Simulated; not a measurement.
Kinetic energies: the exact non-interacting value of the Kohn-Sham orbitals and orbital-free approximations, as 100 (|E| - |E exact|)/|E exact|, negative where the magnitude is too small. Species: Li [He] 2s1; Cd [Kr] 4d10 5s2; Ga20+ [Ne] 3s1. Calculated with a radial shooting solver on a logarithmic mesh with Libxc functionals: non-relativistic Kohn-Sham, LDA (Slater exchange, Perdew-Wang correlation), spin-polarised, spherical densities, point nucleus. Every spin shell is full or empty, so the densities are truly spherical. Functionals are evaluated on that one density, not self-consistently.

functional            Li       Cd    Ga20+
exact (hartree)  7.24942  5459.10  1691.38
Thomas-Fermi      -10.30    -5.35    -6.55
von Weizsacker     -2.82   -57.93   -43.27
TF + vW           +86.88   +36.71   +50.18
TF + vW/9          +0.50    -0.68    -0.24
TF + vW/5          +9.14    +3.06    +4.80
LC94               +0.29    +0.07    +0.43
revAPBEK           +1.10    +0.31    +0.84
Perdew 92          +0.52    -0.67    -0.23
Thakkar            +0.55    -0.56    +0.12
Pearson            -4.11    -0.93    -1.13
PG1               +49.96   +15.29   +23.27
DePristo-Kress     -0.30    -0.09    +0.40
Ernzerhof          +3.30    -0.40    +0.44

Timing: 3 timed runs behind this took 0.05 to 0.16 s of wall time each, on one thread (processor not recorded).
